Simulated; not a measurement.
Rg+, 110 electrons, occupied as [Rn] 5f14 6d10 (not the ground configuration). All-electron calculation, Dirac Kohn-Sham, PBE, spin-unpolarised, spherical densities, finite nucleus; Fermi nuclear charge, rms radius 6.05 fm (estimated from 0.836 A^(1/3) + 0.57 fm). Program: a radial shooting solver on a logarithmic mesh with Libxc functionals.

Unscreened Slater integrals over Kohn-Sham orbitals (hartree). Large and small components are both included. Empty in this configuration: 7s1/2.

| integral | value |
|---|---|
| F0(6d5/2,6d5/2) | 0.48678 |
| F2(6d5/2,6d5/2) | 0.25482 |
| F4(6d5/2,6d5/2) | 0.16900 |
| F0(6d5/2,6d3/2) | 0.50565 |
| F2(6d5/2,6d3/2) | 0.26432 |
| G2(6d5/2,6d3/2) | 0.26280 |
| G4(6d5/2,6d3/2) | 0.17477 |
| F0(6d5/2,6p3/2) | 0.56574 |
| F2(6d5/2,6p3/2) | 0.27439 |
| G1(6d5/2,6p3/2) | 0.31205 |
| G3(6d5/2,6p3/2) | 0.19519 |
| F0(6d5/2,5f7/2) | 0.61867 |
| F2(6d5/2,5f7/2) | 0.17344 |
| F4(6d5/2,5f7/2) | 0.084216 |
| G1(6d5/2,5f7/2) | 0.056722 |
| G3(6d5/2,5f7/2) | 0.051029 |
| G5(6d5/2,5f7/2) | 0.041164 |
| F0(6d5/2,7s1/2) | 0.40924 |
| G2(6d5/2,7s1/2) | 0.15599 |
| F0(6d3/2,6d3/2) | 0.52711 |
| F2(6d3/2,6d3/2) | 0.27755 |
| F0(6d3/2,6p3/2) | 0.59737 |
| F2(6d3/2,6p3/2) | 0.30172 |
| G1(6d3/2,6p3/2) | 0.36156 |
| G3(6d3/2,6p3/2) | 0.22590 |
| F0(6d3/2,5f7/2) | 0.66238 |
| F2(6d3/2,5f7/2) | 0.20105 |
| G3(6d3/2,5f7/2) | 0.064664 |
| G5(6d3/2,5f7/2) | 0.051636 |
| F0(6d3/2,7s1/2) | 0.41879 |
| G2(6d3/2,7s1/2) | 0.13911 |
| F0(6p3/2,6p3/2) | 0.71065 |
| F2(6p3/2,6p3/2) | 0.38881 |
| F0(6p3/2,5f7/2) | 0.84123 |
| F2(6p3/2,5f7/2) | 0.32850 |
| G2(6p3/2,5f7/2) | 0.14929 |
| G4(6p3/2,5f7/2) | 0.12027 |
| F0(6p3/2,7s1/2) | 0.44566 |
| G1(6p3/2,7s1/2) | 0.064810 |
| F0(5f7/2,5f7/2) | 1.2177 |
| F2(5f7/2,5f7/2) | 0.61997 |
| F4(5f7/2,5f7/2) | 0.41324 |
| F6(5f7/2,5f7/2) | 0.30709 |
| F0(5f7/2,7s1/2) | 0.47032 |
| G3(5f7/2,7s1/2) | 0.019509 |
| F0(7s1/2,7s1/2) | 0.36797 |

The run behind this took 0.19 s on one thread (processor not recorded).
